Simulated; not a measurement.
Input (HSE06/def2-TZVPD):

Input:
```yaml
crystal:
  periodic: [false, false, false]
  atoms:
    - {symbol: C, position_ang: [1.46871891, -0.10220435, -0.17749299]}
    - {symbol: C, position_ang: [0.20127381, -0.01291603, -0.01782906]}
    - {symbol: O, position_ang: [-1.06597145, 0.15715660, 0.07537202]}
    - {symbol: H, position_ang: [-1.49218478, -0.56653057, 0.56895620]}
basis:
  gaussian:
    orbitals: def2-TZVPD
hamiltonian:
  xc: {name: HSE06}
magnetization: {spin_polarized: true, initial_magnetization: 1}
output: {forces: true}
```

Output:

```
Functional definition: HSE06
integrals: 0.03 GiB planned
583 factors; their error is unknown
integrals: 0.06 GiB planned
58 factors; integrals over basis functions are off by at most 1.4e-5 eV
mean field: 0.43 GiB planned
mean field evaluation 1: about -4125.2014 eV, gradient 2.6e1 eV
mean field evaluation 2: about -4124.4565 eV, gradient 2.7e1 eV
mean field evaluation 4: about -4128.3498 eV, gradient 1.9e0 eV
mean field evaluation 8: about -4128.3760 eV, gradient 2.5e-1 eV
mean field evaluation 16: about -4128.3762 eV, gradient 5.8e-4 eV
mean field evaluation 32: about -4127.6582 eV, gradient 6.9e0 eV
mean field -4128.37619956 eV, -151.7150270201 hartree, gradient 2.7e-5 eV, S^2 0.752983; 4 other end points of the search recorded, 0 dependent functions left out
the calculation of the forces begins
reference -4128.37623733 eV, -151.7150284081 hartree; 11, 10 occupied and 112, 113 virtual orbitals, 583 factors
Total energy: -4128.37623733 eV, -151.7150284081 hartree
Atom 0 at     1.468719    -0.102204    -0.177493 Å, force     0.089763    -0.012800    -0.010277 eV/Å
Atom 1 at     0.201274    -0.012916    -0.017829 Å, force    -0.413140     0.035038     0.049243 eV/Å
Atom 2 at    -1.065971     0.157157     0.075372 Å, force     0.225297    -0.106594     0.026406 eV/Å
Atom 3 at    -1.492185    -0.566531     0.568956 Å, force     0.098080     0.084355    -0.065373 eV/Å
Dipole moment:    -0.898140    -0.194175     0.264491 e Å
```

It need not be the lowest isomer of its formula.
